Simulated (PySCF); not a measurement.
Molecule: `C[SiH2][SiH2]C1CC1`, C4H12Si2.

Bonds (- single, = double, # triple, : aromatic): C1-Si2, Si2-Si3, Si3-C4, C4-C5, C5-C6, C6-C4. C1 carries H7, H8, H9; Si2 carries H10, H11; Si3 carries H12, H13; C4 carries H14; C5 carries H15, H16; C6 carries H17, H18. H15, H18 are cis to Si3 on the ring; H16, H17 are trans to Si3 on the ring.

Frames of a GFN2-xTB Langevin trajectory at 200 K; GIAO PBE0/pcSseg-1 shieldings in PySCF 2.14, gas phase, non-relativistic; equivalent atoms averaged within each frame.

Shifts are taken against calculated references (same method and geometry level): $^{13}$C (σref 186.93) and $^{29}$Si (σref 349.16) and $^{1}$H (σref 31.72) vs TMS. The references are static minima.

Task: How do the shifts (ppm) fluctuate along the trajectory?

Result: 
```csv
time (fs),C5/C6,C4,C1,Si3,Si2,H12/H13,H10/H11,H16/H17,H14,H15/H18
250,6.0,-8.7,-11.4,-56.5,-99.9,4.98,3.45,0.94,0.31,0.20
425,6.6,-3.5,-11.0,-47.3,-78.4,4.74,4.34,1.49,0.89,0.22
625,7.8,-11.9,-11.3,-63.8,-84.4,4.35,3.93,0.10,-1.27,0.88
800,7.9,-6.2,-5.9,-77.7,-88.8,3.84,3.69,0.40,-1.14,1.07
1000,6.4,-5.5,-12.1,-70.3,-77.8,4.39,4.61,0.86,0.00,0.57
mean of frames,6.9,-7.2,-10.3,-63.1,-85.9,4.46,4.01,0.76,-0.24,0.59
standard deviation,0.9,3.3,2.5,11.8,9.1,0.43,0.47,0.54,0.94,0.39
```

5 frames give an uncertainty of the mean of about the standard deviation over 2.2 at best, since frames this close in time may not be independent; classical motion lacks zero-point vibration, and the reference would need the same averaging.

Timing: 5 timed runs behind this (PBE0/pcSseg-1 NMR shielding; inputs of 18 atoms) needed 59 to 79 s of wall time each (median 66 s), on one thread of Intel Xeon at 2.5 GHz. The hosts were shared, so the times are rough.
